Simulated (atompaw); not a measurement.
Building the PAW (atompaw) potential for Fr (PBE, scalar-relativistic).

atompaw 4.2.0.5 input, output lines left out:

```
Fr 87
GGA-PBE scalarrelativistic loggrid 2001 logderivrange -4 5 226
7 7 5 4 0 0
7 0 1
7 1 0
0 0 0
c
c
c
c
c
v
v
c
c
c
c
v
v
c
c
c
c
2
3.00 2.20 2.75 2.10
n
n
y
0.05
n
custom rrkj gramschmidtortho sinc
3 0 troulliermartins
2.05
3.00
3.00
3.00
3.00
```

All-electron outer shells of the reference configuration (PBE, scalar-relativistic, ld1.x):

```csv
shell,level (eV),outermost node (bohr),outermost maximum (bohr)
5d,-57.62,0.47,0.90
6s,-28.45,0.88,1.58
6p,-12.21,1.01,1.93
7s,-2.17,2.12,4.58
7p,-0.61,2.81,7.00
```

**Question.** Estimate the cutoffs (Ry, on a coarse ladder) from which the occupation-weighted sum of valence levels, in a spherical-Bessel basis at the reference potential, stays within 10 and 1 mRy of its value at 400 Ry.

**Answer.** 15 Ry and 18 Ry.

**Question.** Does the potential have ghost states?

**Answer.** Ghost state, extra bound levels that the all-electron valence spectrum of the same l lacks: s at -51.7 eV. A true bound ghost makes a file unfit for plane-wave use.

**Question.** Is the overlap operator S = 1 + Σ q|β⟩⟨β| positive definite (Bessel basis up to 400 Ry)?

**Answer.** Yes: its lowest eigenvalue is 0.09 (s channel).

**Question.** Which valence shell sets the plane-wave cutoff?

**Answer.** 6s: its level needs 15 Ry to come within 1 mRy, against 10 Ry for 7s.

Timing: the atompaw run behind this took 2 min (wall time) on one thread (processor not recorded).
